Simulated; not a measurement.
Basis-set extrapolation for `[OH][Al]1[CH2][SiH]1O` (PBE0-D4/def2-TZVP geometry, frozen core). Multiplicity 1, RHF reference.

```
                      def2-TZVPP   def2-QZVPP
                 HF  -721.509941  -721.535230
    MP2 correlation    -0.845620    -0.910961
CCSD(T) correlation    -0.910253      not run
```

Energies in hartree. Use E(X) = E(∞) + A·exp(−7.88·√X) for Hartree–Fock and E(X) = E(∞) + B·X^(−2.97) for correlation, with X = 3 and 4, and add CCSD(T) minus MP2 of the smaller set to the MP2 limit.

**Question.** What is the CCSD(T) energy at the basis-set limit?

**Answer.** HF limit: -721.535230 + (-0.025289) × 0.13774 = -721.53871. MP2 limit: -0.910961 + (-0.065341) × 0.74074 = -0.95936. Higher-order term: -0.910253 − (-0.845620) = -0.06463. Total: -722.56270 hartree, 374.1 kJ/mol below CCSD(T)/def2-TZVPP.

Wall times of runs on this molecule (10 atoms): PBE0-D4/def2-TZVPP single point, 1.5 s; PBE0-D4/def2-TZVP vibrational analysis, 73 s. They ran on 4 threads of Intel Xeon 6975P-C. The hosts were shared, so the times are rough. The program was a development build.
